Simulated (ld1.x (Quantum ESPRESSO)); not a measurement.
Lu: PAW pseudisation with PBE, fully relativistic reference atom.

Lu, PAW, made with ld1.x (Quantum ESPRESSO) 7.5 (PBE, fully relativistic). Core [Kr] 4d10 4f14, reference 5s2 5p6 5d1 6s2 6p0. Waves: 5s (bound): rcut 1.55, rcutus 1.95 bohr; 6s (bound): rcut 1.55, rcutus 1.95 bohr; 5p (bound): rcut 1.85, rcutus 2.40 bohr; 6p (bound, empty): rcut 1.85, rcutus 2.40 bohr; 5d (bound): rcut 1.95, rcutus 2.55 bohr; 5d channel at 0.55 Ry: rcut 1.95, rcutus 2.55 bohr. Local part: all-electron potential smoothed inside 2.30 bohr (lloc = -1). Core correction: Bessel-smoothed model core, default radius (core density twice the valence density). Augmentation charge: BESSEL, radius 1.40 bohr.

Open shells are filled in proportion to 2j + 1 (rel_dist='average').

All-electron outer shells of the reference configuration (PBE, scalar-relativistic, ld1.x):

```csv
shell,level (eV),outermost node (bohr),outermost maximum (bohr)
4d,-191.92,0.23,0.48
5s,-61.06,0.57,1.04
5p,-31.66,0.61,1.19
4f,-9.62,–,0.47
6s,-4.66,1.41,3.08
5d,-1.75,0.68,1.84
6p,-1.34,1.73,4.26
```

What the tests gave:

```json
{
  "Configuration tests": "3 of 7 tests not solved or not reliable; not counted: 5s2 5p6 5d0 6s0 6p0 (solver errors, printed error -732 eV); 5s2 5p5 5d1 6s2 6p0 (solver errors, printed error -664 eV); 5s1 5p6 5d1 6s2 6p0 (solver errors, printed error -675 eV)"
}
```

The ghost test of this file was not conclusive.

Generation and tests took about 4.4 s on one core of a shared server CPU.
